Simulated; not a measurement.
Molecule: fluoride with 2 H2O, sum formula H$_{4}$O$_{2}$F, net charge -1, singlet state. It need not be the lowest isomer of its formula. 
Geometry from a B3LYP-D3(BJ)/def2-TZVP optimisation:
```
F
H 1 1.5188
O 2 1.0206 1 168.73
H 3 0.9624 2 100.88 1 -16.79
H 1 1.5188 2 89.20 3 -21.49
O 5 1.0206 1 168.73 2 -21.49
H 6 0.9624 5 100.88 1 -16.79
```
Charge -1, spin multiplicity 1.

Basis-set convergence of Hartree-Fock and CCSD(T) correlation energies (hartree) with the program. Correlated levels leave the core frozen unless marked. Spin-orbit coupling is left out. Non-relativistic. This anion needs diffuse functions, which these sets lack.

```
basis    functions       E(HF)  E(corr, CCSD(T))
-------  ---------  ----------  ----------------
cc-pVDZ          -  -251.51997          -0.64177
cc-pVTZ        146         [?]               [?]
```

**Question.** What belongs in the gaps?

**Answer.** 
- cc-pVTZ, E(HF): -251.62083
- cc-pVTZ, E(corr, CCSD(T)): -0.84568
